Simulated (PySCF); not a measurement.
C3H5, charge +1, singlet, geometry from GFN2-xTB (a state made from the parent by changing its charge); CASSCF(6,5)/6-31G (PySCF).

Starting point, a job that works:

PySCF was given this input:
```python
from pyscf import gto, scf, mcscf
import numpy

mol = gto.Mole()
mol.atom = '''
    C     1.33510250   -0.09528060    0.22673874
    C     0.09985543   -0.00933507    0.01502409
    C    -1.26162943    0.07662158   -0.21991655
    H     1.84969418   -1.01927691    0.48063991
    H     2.03814019    0.73212016    0.18516993
    H    -1.53115551    1.14594566   -0.22168693
    H    -1.55586223   -0.34409227   -1.18535182
    H    -1.84078752   -0.34673202    0.61015123
'''
mol.basis = '6-31g'
mol.charge = 1
mol.verbose = 4
mol.build()

mf = scf.RHF(mol)
mf.kernel()
mc = mcscf.CASSCF(mf, 5, 6)
mc.fix_spin_(ss=0.0)
mc.kernel()
occ = numpy.linalg.eigvalsh(mc.fcisolver.make_rdm1(mc.ci, mc.ncas, mc.nelecas))[::-1]
ss = mc.fcisolver.spin_square(mc.ci, mc.ncas, mc.nelecas)[0]
print('natural occupations', occ.round(4), ' <S^2>', round(ss, 4))
```

It converges to -116.17644 Eh.

Edit:
```diff
 mf.kernel()
-mc = mcscf.CASSCF(mf, 5, 6)
+mc = mcscf.CASSCF(mf, 38, 6)
 mc.fix_spin_(ss=0.0)
```

Task: Predict the outcome of the edited job.

Result: The active space reaches past the basis. The run stops with an error: `AssertionError`.

Edit:
```diff
 mc.fix_spin_(ss=0.0)
+mc.max_cycle_macro = 1
 mc.kernel()
```

Task: What does the program do after this edit?

Result: max_cycle_macro is too small. The run doesn't converge: `1-step CASSCF not converged,   1 macro ( 21 JK   4 micro) steps`.

Edit:
```diff
 mf.kernel()
-mc = mcscf.CASSCF(mf, 5, 6)
+mc = mcscf.CASSCF(mf, 5, 7)
 mc.fix_spin_(ss=0.0)
```

Task: What does the program do after this edit?

Result: The active electrons leave an odd number for the core. The run stops with an error: `AssertionError`.
